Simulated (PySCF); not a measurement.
B(H)3(HNMe2) (C2H10BN), SMILES B.CNC (of its parts, which are bonded in the computed structure), neutral, multiplicity 1.

Geometry: PBE-D3(BJ)/def2-SVP. The isomer is the one that the SMILES or the coordinates give; other isomers of the formula were not compared.

Two levels are set side by side: PBE/def2-TZVP (PySCF) and PBE0/def2-TZVP (PySCF). Same geometry, gas phase. Differences are taken from unrounded values.

```csv
quantity,PBE0,PBE,PBE minus PBE0
orbital gap (eV),8.08,5.89,-2.20
highest occupied level (eV),-7.66,-6.32,1.34
lowest empty level (eV),0.42,-0.43,-0.85
dipole moment (D),5.22,5.15,-0.07
mean polarisability (bohr³),53.5,55.4,1.9
```

PBE's occupied levels lie high since its potential decays too fast outside the molecule; exact exchange lowers them and widens the gap. PBE's more diffuse valence density responds more strongly to a field. Differences between two approximate levels are no errors against the true value.

Rough cost on one machine, each run with all the roots and properties that it gave: PBE0 against PBE within a factor of 2.
